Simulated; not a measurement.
Consider the ligand exchange at a B–O bond: `CBO[SiH](N)F` + dimethylamine → `CBN(C)C` + `N[SiH](O)F`.

Program: an electronic-structure code. Geometries: PBE0-D4/def2-TZVP. ΔE: electronic, gas phase. CCSD(T)/CBS is the MP2 limit (def2-TZVPP, def2-QZVPP) plus CCSD(T) − MP2 in def2-TZVPP, frozen cores. This one scheme is used for every species. DFT in def2-TZVPP. B3LYP here is the variant with VWN-RPA as its local correlation; programs differ in this. Each species was taken in one conformer, which may not be the lowest.

`CBO[SiH](N)F`:

Z-matrix (Å, degrees):
```
C
B 1 1.558
H 1 1.091 2 113.8
H 1 1.096 2 110.0 3 122.5
H 1 1.096 2 109.8 3 -122.2
O 2 1.358 1 120.6 3 0.3
H 2 1.207 1 121.1 3 -179.5
Si 6 1.638 2 132.5 1 177.4
N 8 1.688 6 106.4 2 143.0
F 8 1.596 6 105.9 2 -95.2
H 8 1.474 6 113.6 2 20.5
H 9 1.007 8 121.2 6 34.5
H 9 1.006 8 121.7 6 -172.3
```

`CNC`:

Cartesian coordinates in Å:
```
C -0.703 -0.674 0.715
N 0.557 -0.438 0.050
C 0.513 0.695 -0.845
H -0.603 -1.501 1.421
H -1.457 -0.961 -0.024
H -1.094 0.202 1.261
H 1.288 -0.304 0.737
H -0.176 0.482 -1.668
H 1.500 0.867 -1.279
H 0.175 1.632 -0.368
```

`CBN(C)C`:

Cartesian coordinates in Å:
```
C -0.629 2.068 -0.043
B -0.110 0.761 -0.741
N 0.156 -0.451 -0.103
C 0.634 -1.611 -0.820
C -0.002 -0.708 1.308
H 0.071 2.888 -0.238
H -1.572 2.379 -0.506
H -0.789 2.018 1.035
H 0.084 0.776 -1.929
H 0.738 -1.374 -1.878
H -0.062 -2.452 -0.714
H 1.607 -1.938 -0.434
H -0.363 0.177 1.826
H -0.716 -1.523 1.478
H 0.951 -1.009 1.759
```

`N[SiH](O)F`:

Cartesian coordinates in Å:
```
N 0.239 0.620 0.983
Si -0.417 -0.104 -0.408
O 0.749 -0.828 -1.285
F -1.491 -1.140 0.156
H -0.324 0.748 1.807
H 0.977 1.302 0.923
H -1.122 0.759 -1.372
H 1.388 -1.358 -0.805
```

CCSD(T)/CBS gives -3.4 kcal/mol.

Task: Another level gave -2.8 kcal/mol. Which?
A. PBE-D4/def2-TZVPP
B. HF/def2-TZVPP
C. B3LYP/def2-TZVPP
D. SCS-MP2/def2-TZVPP

Result: D. SCS-MP2/def2-TZVPP -2.8, B3LYP -1.2, PBE-D4 -4.2, HF/def2-TZVPP 3.2 kcal/mol.

Largest T1 diagnostic among the species: 0.012.

In def2-TZVPP, CCSD(T) changes the Hartree–Fock value by −6.5 kcal/mol (the triples alone add −0.9 kcal/mol) and MP2 changes it by −7.4 kcal/mol. The D4 term adds −1.0 kcal/mol with B3LYP and −0.5 kcal/mol with PBE0; it sums over pairs of atoms, weighted by their polarisabilities, and B3LYP, whose exchange is more repulsive, gets the larger term.

CCSD(T)/CBS has its own doubt, a few kJ/mol and more with outer-core shells, so smaller differences from it don't rank the levels.

Wall times of runs on species here (8 to 15 atoms): PBE0-D4/def2-TZVPP single point (4 runs), 1.8 to 5.5 s each on 2 threads, plus one NVIDIA H100 GPU for one of the runs; MP2/def2-QZVPP single point (3 runs), 3.9 to 12 s each on 2 threads, plus one NVIDIA H100 GPU for 2 of the runs; CCSD(T)/def2-QZVPP single point, 13 s on one NVIDIA H100 GPU, with 2 threads; PBE0-D4/def2-TZVP vibrational analysis (3 runs), 67 s to 2.1 min each on 2 threads, plus one NVIDIA H100 GPU for one of the runs. The processor was AMD EPYC 7R13 (where recorded). Some hosts and some GPUs were shared, and the program was a development build.
